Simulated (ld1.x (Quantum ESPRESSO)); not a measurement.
PBEsol TM dataset for Am (Z = 95), scalar-relativistic all-electron reference.

* Element: Am
* Generator: ld1.x (Quantum ESPRESSO) 7.5
* Type: norm-conserving Troullier–Martins (Kleinman–Bylander form)
* Functional: PBEsol
* Relativity: scalar-relativistic
* Frozen core: [Xe] 4f14 5d10
* Valence charge: 17
* Reference configuration: 5f7 6s2 6p6 6d0 7s2 7p0
* Partial waves: 6p (bound): rc 2.36 bohr; 6d (bound, empty): rc 2.55 bohr; 5f (bound): rc 0.95 bohr; 6s (bound): rc 1.50 bohr
* Local potential: the s channel
* Core correction: a·sin(br)/r model core inside 0.55 bohr

Occupied shells without a wave of their own: 7s. They enter only through the test configuration that unscreens the potential, and ld1.x also counts them in the model core charge.

All-electron outer shells of the reference configuration (PBEsol, scalar-relativistic, ld1.x):

| shell | level (eV) | outermost node (bohr) | outermost maximum (bohr) |
| --- | --- | --- | --- |
| 5p | -232.68 | 0.39 | 0.67 |
| 5d | -111.12 | 0.41 | 0.75 |
| 6s | -50.89 | 0.73 | 1.26 |
| 6p | -22.90 | 0.83 | 1.52 |
| 7s | -3.91 | 1.66 | 3.43 |
| 5f | -2.56 | 0.41 | 0.96 |
| 6d | -1.20 | 1.01 | 2.45 |
| 7p | -0.91 | 2.15 | 5.06 |

Question: Does the generator finish with these settings?

Answer: Yes, a potential is produced.

Question: Estimate the cutoffs (Ry, on a coarse ladder) from which the occupation-weighted sum of valence levels, in a spherical-Bessel basis at the reference potential, stays within 10 and 1 mRy of its value at 400 Ry.

Answer: 200 Ry and 260 Ry.

Question: Does the potential have ghost states?

Answer: No extra level below or beside the all-electron valence levels (p, d, f, s tested).

Question: Which valence shell sets the plane-wave cutoff?

Answer: 5f: its level needs 230 Ry to come within 1 mRy, against 100 Ry for 6s.

Question: Tests: 5f7 6s2 6p6 6d0 7s1 7p0; 5f7 6s2 6p6 6d0 7s0 7p0; 5f6 6s2 6p6 6d0 7s0 7p0; 5f6 6s2 6p6 6d1 7s2 7p0; 5f8 6s2 6p6 6d0 7s0 7p0; 5f6 6s2 6p6 6d1 7s1 7p0; 5f6 6s2 6p6 6d0 7s2 7p0. Which has the largest error in its energy relative to the reference configuration, and how large is it?

Answer: 5f6 6s2 6p6 6d0 7s0 7p0, with -1121 meV (all-electron minus pseudo) on +40.93 eV.

ld1.x takes every shell without a wave as core, so the model core holds the 7s electrons as well and exchange and correlation see them twice. This cancels in the reference configuration, but the file is broken for other ones, and its errors say nothing about a proper core correction.

The calculation behind this needed 2.6 s (wall time) on one thread (processor not recorded).
